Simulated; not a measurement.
Ra8+, 80 electrons, occupied as [Hg].

Method: Dirac Kohn-Sham, LDA (Slater exchange, Perdew-Wang correlation), spin-unpolarised, spherical densities, finite nucleus; Fermi nuclear charge, rms radius 5.7211 fm; computed with a radial shooting solver on a logarithmic mesh with Libxc functionals.

Energy parts (hartree):
part                       energy
total                 -25011.4652
kinetic                29919.5173
electron-nucleus      -63659.2715
Hartree                 9153.6268
exchange-correlation    -425.3378

Orbitals (lengths in bohr, moments of r in powers of bohr):
| orbital | occ. | eigenvalue (hartree) | <r> |
|---|---|---|---|
| 1s1/2 | 2 | -3819.053 | 0.01458 |
| 2s1/2 | 2 | -704.2115 | 0.06050 |
| 2p1/2 | 2 | -678.9138 | 0.04922 |
| 2p3/2 | 4 | -566.0230 | 0.05891 |
| 3s1/2 | 2 | -177.3412 | 0.1573 |
| 3p1/2 | 2 | -165.7061 | 0.1481 |
| 3p3/2 | 4 | -140.0135 | 0.1656 |
| 3d3/2 | 4 | -121.0099 | 0.1432 |
| 3d5/2 | 6 | -115.6763 | 0.1484 |
| 4s1/2 | 2 | -46.16100 | 0.3440 |
| 4p1/2 | 2 | -40.97123 | 0.3430 |
| 4p3/2 | 4 | -34.41781 | 0.3788 |
| 4d3/2 | 4 | -25.98926 | 0.3779 |
| 4d5/2 | 6 | -24.77084 | 0.3889 |
| 4f5/2 | 6 | -13.72548 | 0.3846 |
| 4f7/2 | 8 | -13.42218 | 0.3902 |
| 5s1/2 | 2 | -12.38992 | 0.7301 |
| 5p1/2 | 2 | -10.44386 | 0.7643 |
| 5p3/2 | 4 | -8.98012 | 0.8439 |
| 5d3/2 | 4 | -6.12276 | 0.9595 |
| 5d5/2 | 6 | -5.90871 | 0.9871 |
| 6s1/2 | 2 | -4.46465 | 1.527 |

The highest occupied level is 6s1/2 at -121.49 eV. The electron density at the nucleus is 4.416e+06 e/bohr^3. The density falls to 0.001 e/bohr^3 at r = 2.75 bohr. Summed over all electrons, <r^2> = 27.56 bohr^2, which gives a Langevin (diamagnetic) susceptibility term of -21.8 x 10^-6 cm^3/mol.

Cost: the calculation behind this took 0.17 s on one thread (processor not recorded).
